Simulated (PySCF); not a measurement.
What went wrong, or what changed?

The sound run of [Cm(NH3)3]3+ (octet) uses PySCF 2.14.0, UKS PBE0, Cm Stuttgart RSC 1997 with ECP60, N def2-SVP, H def2-SVP; non-relativistic Hamiltonian with scalar-relativistic core potentials where named; density fitting; no spin-orbit coupling, grid (50, 194), threshold 1e-8 and 55 cycles at the relaxed geometry:
```xyz
13

Cm    0.0000    0.0000    0.8169
N     2.2391   -0.0003   -0.1414
H     2.9419   -0.5135    0.4222
H     2.3415   -0.4211   -1.0818
H     2.6702    0.9350   -0.2526
N    -1.1193    1.9393   -0.1414
H    -1.0262    2.8045    0.4222
H    -0.8061    2.2383   -1.0818
H    -2.1448    1.8450   -0.2526
N    -1.1198   -1.9390   -0.1414
H    -1.9157   -2.2910    0.4222
H    -1.5354   -1.8172   -1.0818
H    -0.5254   -2.7800   -0.2526
```
This run, with dm0 from free metal ions and neutral atoms, differs:

```python
mol = gto.M(atom='''
Cm    -0.00000     0.00000     0.81688
N      2.23914    -0.00027    -0.14135
H      0.78129    -0.13638     0.71207
H      2.34147    -0.42107    -1.08179
H      2.67022     0.93499    -0.25262
N     -1.11933     1.93928    -0.14135
H     -1.02620     2.80452     0.42222
H     -0.80608     2.23831    -1.08179
H     -2.14483     1.84499    -0.25262
N     -1.11980    -1.93901    -0.14135
H     -1.91568    -2.29097     0.42222
H     -1.53539    -1.81724    -1.08179
H     -0.52539    -2.77998    -0.25262''',
    basis={'Cm': 'Stuttgart RSC 1997', 'N': 'def2-SVP', 'H': 'def2-SVP'},
    ecp={'Cm': 'Stuttgart RSC 1997'},
    charge=3, spin=7)
mf = dft.UKS(mol, xc='PBE0')
mf.grids.atom_grid = (50, 194)  # f atoms: unpruned, at least (60, 302)
mf = mf.density_fit()  # fitting sets: Cm AutoAux, N def2-universal-JKFIT, H def2-universal-JKFIT
mf.conv_tol = 1e-08; mf.max_cycle = 75
mf.kernel(dm0)
mf.nuc_grad_method().kernel()
```

**Question.** What was changed, and how did it end?

**Answer.** One atom was put far too close to the first. It converged in 15 cycles, 40.938 eV from the sound run, largest force component 165.36 eV/Å. The cycle limit differs too. These settings are unsound on purpose: the numbers aren't the compound's.
```
init E= -806.802775369556
cycle= 1 E= -803.76604642217  delta_E= 3.04  |g|= 2.29  |ddm|= 4.88
cycle= 2 E= -775.394865592393  delta_E= 28.4  |g|= 7.16  |ddm|= 9.87
cycle= 3 E= -805.667614144177  delta_E= -30.3  |g|= 0.697  |ddm|= 9.49
cycle= 4 E= -805.663213866177  delta_E= 0.0044  |g|= 0.603  |ddm|= 2.25
cycle= 5 E= -805.848725721719  delta_E= -0.186  |g|= 0.123  |ddm|= 0.916
...
cycle= 13 E= -805.857867929284  delta_E= -1.06e-07  |g|= 9.86e-05  |ddm|= 0.000766
cycle= 14 E= -805.857867959735  delta_E= -3.05e-08  |g|= 6.76e-05  |ddm|= 0.000518
cycle= 15 E= -805.857867965418  delta_E= -5.68e-09  |g|= 2.33e-05  |ddm|= 0.00022
Extra cycle  E= -805.857867965898  delta_E= -4.8e-10  |g|= 2.44e-05  |ddm|= 7.04e-05
converged SCF energy = -805.857867965898  <S^2> = 15.766085  2S+1 = 8.0040202
```

Started from ions, an open shell can land on another state than the sound run's, and that then enters the shifts.

Run from Python with OMP_NUM_THREADS=4; the lines above give its settings.
It took 16 s on 4 threads of Arm Neoverse V1, on a shared host.

A frequency check found unstable modes (2, the lowest at -29 cm⁻¹), so the relaxed geometry is a saddle point, or these are noise. Open shells may have lower solutions than the one found.
